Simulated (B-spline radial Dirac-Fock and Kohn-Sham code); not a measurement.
## Cf⁴⁺: non-radiative channels of the 4d5/2 vacancy

System: californium as Cf⁴⁺ in the configuration [Rn] 5f8, inside a Watson sphere of charge -4 and radius 2.7 Å (a model of the Madelung potential; inside it an electron's potential energy is raised by 21.3 eV).

Input file task.json (cfg lists n, l and occupation; rrms is the nuclear radius in fm):

```json
{"items": [{
  "Z": 98,
  "q": 4,
  "cfg": [[1, 0, 2], [2, 0, 2], [2, 1, 6], [3, 0, 2], [3, 1, 6], [3, 2, 10], [4, 0, 2], [4, 1, 6], [4, 2, 10], [4, 3, 14], [5, 0, 2], [5, 1, 6], [5, 2, 10], [5, 3, 8], [6, 0, 2], [6, 1, 6]],
  "A": 251,
  "rrms": 5.8435,
  "watson": [-4, 2.7],
  "do": ["binding", "quiet", "decay"],
  "holes": ["K", "L1", "L2", "L3", "M1", "M2", "M3", "M4", "M5", "N1", "N2", "N3", "N4", "N5", "N6", "N7"]
}]}
```

Command: `python xray_run.py task.json out`

Level of theory: independent-particle rates on relativistic LDA orbitals of the hole state (multipoles up to L = 3, Coulomb Auger matrix elements, transition energies from Dirac-Fock); a radial B-spline solver. Kinetic energies are configuration averages from the vacuum level; the two-hole energies are estimated from single-hole states.

```tsv
transition	kinetic energy (eV)	width (meV)	share (%)
N5-N7O2	9.14	1010	15.1
N5-N6O3	79.08	111	1.7
N5-N7O3	95.05	838	12.5
N5-N6O5	212.9	757	11.3
N5-N7O4	215.5	839	12.5
N5-N7O5	228.9	1470	21.9
N5-N7P1	307.7	181	2.7
N5-O1O5	331.8	95.7	1.4
N5-N7P2	335.6	164	2.4
N5-N7P3	352.6	135	2.0
N5-N7O7	361.6	80.2	1.2
N5-O2O5	410.9	89.4	1.3
N5-O3O5	496.7	116	1.7
N5-O4O5	614.6	118	1.8
N5-O5O5	627.7	132	2.0
N5-O5O7	759.2	72.6	1.1
```

Coster-Kronig rates are the weakest part of this model and often come out 1.5 to 2.5 times too large. Channels within a few eV of threshold rest on estimated energies and may be closed in reality. The listed channels hold 93 % of the non-radiative rate. Summed by principal shells, of 6.69 eV in all: NNO 78.1 %, NOO 13.0 %, NNP 7.8 %, NOP 1.1 %.

Values without a named source are computed, but for edge energies of neutral atoms, which are taken from tables.
